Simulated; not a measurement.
Ligand-field states of NiI2(THF)2 (C8H16I2NiO2) at its r2SCAN-D4/def2-SVP geometry (relaxed as a triplet).

```xyz
29

Ni   -0.702   -1.377   -0.009
I    -3.208   -1.112   -0.262
I     0.970   -3.263    0.232
O    -0.235   -0.046    1.416
C    -0.433   -0.549    2.769
C    -0.837    0.671    3.581
C    -1.592    1.508    2.545
C    -0.738    1.315    1.306
H     0.502   -1.034    3.083
H    -1.239   -1.305    2.734
H    -1.450    0.400    4.453
H     0.055    1.211    3.942
H    -2.597    1.089    2.369
H    -1.697    2.566    2.826
H    -1.287    1.391    0.357
H     0.135    1.993    1.290
O     0.115   -0.201   -1.413
C    -0.177   -0.633   -2.774
C     1.050   -0.234   -3.578
C     2.169   -0.380   -2.544
C     1.515    0.178   -1.294
H    -1.116   -0.151   -3.081
H    -0.320   -1.728   -2.759
H     1.188   -0.872   -4.463
H     0.969    0.812   -3.918
H     2.415   -1.444   -2.388
H     3.091    0.157   -2.814
H     1.894   -0.243   -0.352
H     1.558    1.281   -1.256
```

CASSCF(8,5) on the Ni 3d shell in def2-SVP, averaged with equal weights over 10 triplets and 15 singlets, then SC-NEVPT2; no spin–orbit coupling. The space holds no ligand orbitals and no second d shell, so covalent complexes are described poorly.

(1) Estimate the states' energies above the lowest.

Answers

(1) 
| state | CASSCF (cm⁻¹) | NEVPT2 (cm⁻¹) |
| --- | --- | --- |
| triplet 1 | 0 | 0 |
| triplet 2 | 2004 | 2768 |
| triplet 3 | 2785 | 3905 |
| triplet 4 | 3929 | 5247 |
| triplet 5 | 4710 | 6246 |
| triplet 6 | 5041 | 6691 |
| triplet 7 | 5939 | 8155 |
| triplet 8 | 21781 | 20153 |
| triplet 9 | 22585 | 21881 |
| triplet 10 | 22962 | 21756 |
| singlet 1 | 17127 | 15667 |
| singlet 2 | 17176 | 15743 |
| singlet 3 | 18920 | 18230 |
| singlet 4 | 19418 | 18924 |
| singlet 5 | 19974 | 19582 |
| singlet 6 | 26307 | 24835 |
| singlet 7 | 26676 | 25242 |
| singlet 8 | 27332 | 26326 |
| singlet 9 | 27585 | 27608 |
| singlet 10 | 28051 | 27453 |
| singlet 11 | 28579 | 28515 |
| singlet 12 | 29022 | 29074 |
| singlet 13 | 29891 | 30179 |
| singlet 14 | 30106 | 30551 |
| singlet 15 | 64032 | 58200 |
The lowest NEVPT2 state is a triplet. It took 10 min on 2 threads of AMD EPYC 7R13 on a shared host and a share (18 GiB) of an NVIDIA H100 80GB HBM3, peak host memory 2.9 GiB.
